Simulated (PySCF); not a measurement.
Input for PySCF:
```python
from pyscf import gto, scf

mol = gto.M(
    atom='''
S    -0.00035523   -0.00209154    0.10204772
H    -0.03705710    0.97315096   -0.79691824
H     0.04274080   -0.93968637   -0.83584535
''',
    basis='pc-1',
    verbose=5,
)

mf = scf.RHF(mol)
mf = mf.density_fit(auxbasis='def2-universal-jkfit')
mf.kernel()
mf.analyze()
```

Task: What does this run give for the number of basis functions, total energy, HOMO energy, dipole moment?

Result: 
- number of basis functions: 28
- total energy: -398.6798 Eh
- HOMO energy: -10.43 eV
- dipole moment: 1.43 D
